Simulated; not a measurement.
Reaction (formal exchange of groups at the Nb–F bond): `[O]=[Nb]([F])([Cl])[Cl]` + `CCNCN` → `[NH2][Nb](=[O])([Cl])[Cl]` + `CCNCF`

Isolated molecules relaxed with PBE0-D4/def2-TZVP; ΔE leaves out vibrations. CCSD(T)/CBS is the MP2 limit (def2-TZVPP, def2-QZVPP) plus CCSD(T) − MP2 in def2-TZVPP, frozen cores. Functionals use def2-TZVPP. B3LYP here is the variant with VWN-RPA as its local correlation; programs differ in this. Elements past krypton have def2 core potentials. For Nb outer-core shells are correlated without core-valence functions, which leaves a few kJ/mol of doubt a bond. One conformer a species, not always the lowest.

```csv
level,ΔE (kJ/mol)
ωB97X-V,41.9
B2PLYP,38.0
r2SCAN,41.5
B3LYP,37.9
SCS-MP2/def2-TZVPP,37.8
CCSD/def2-TZVPP,37.7
MP2/def2-QZVPP,37.8
MP2/CBS(def2),37.1
```

What does CCSD(T)/CBS give? (Estimate.)

Computed: +37.0 kJ/mol. The listed levels differ from it by 4.9, 1.0, 4.5, 0.9, 0.8, 0.7, 0.8, 0.1 kJ/mol.

Largest T1 diagnostic among the species: 0.021, so the coupled-cluster value is less sure than usual.

CCSD(T)/CBS has its own doubt, a few kJ/mol and more with outer-core shells, so smaller differences from it don't rank the levels.

Wall-clock times of runs on species here (5 to 15 atoms): PBE0-D4/def2-TZVPP single point (4 runs), 2.1 to 3.3 s each; CCSD(T)/def2-TZVPP single point (4 runs), 91 s to 14 min each. They ran on 4 threads of various Arm Neoverse and Intel Xeon processors (where recorded). Some hosts were shared with other jobs. The program was a development build.
